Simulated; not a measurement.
Input file:

```yaml
crystal:
  periodic: [false, false, false]
  atoms:
    - { symbol: Si, position_ang: [-1.6494, 0.1767, 0.8637] }
    - { symbol: "N", position_ang: [-0.4035, 1.2892, 0.4655] }
    - { symbol: C, position_ang: [0.6566, 0.9303, -0.1448] }
    - { symbol: Si, position_ang: [1.3567, -0.7357, -0.7819] }
    - { symbol: Cl, position_ang: [1.8277, 2.2089, -0.4134] }
    - { symbol: H, position_ang: [-2.8237, 1.0059, 1.4264] }
    - { symbol: H, position_ang: [-2.0793, -0.4616, -0.392] }
    - { symbol: H, position_ang: [-1.1501, -0.7659, 1.806] }
    - { symbol: H, position_ang: [0.9917, -1.8231, 0.2315] }
    - { symbol: H, position_ang: [2.7517, -0.7768, -1.0109] }
    - { symbol: H, position_ang: [0.5871, -1.1049, -2.0295] }
basis:
  gaussian: { orbitals: STO-3G }
hamiltonian:
  xc: pbe0
relax:
  f_tol: 0.02
  max_steps: 40
scf:
  lower_state_search: "off"
```

Run as:

```bash
$ dft run input.yaml --threads 1 --pin off --max-ram 2048MiB --backend cpu --events-out ev --progress --plain --runs-dir out
```

Hardware: 1 thread of Intel(R) Xeon(R) 6975P-C (Granite Rapids) (shared host).

**Question.** Roughly how long does this run take, and how much memory?

**Answer.** 23 s, with a peak of 0.15 GiB, for 18 ionic steps.
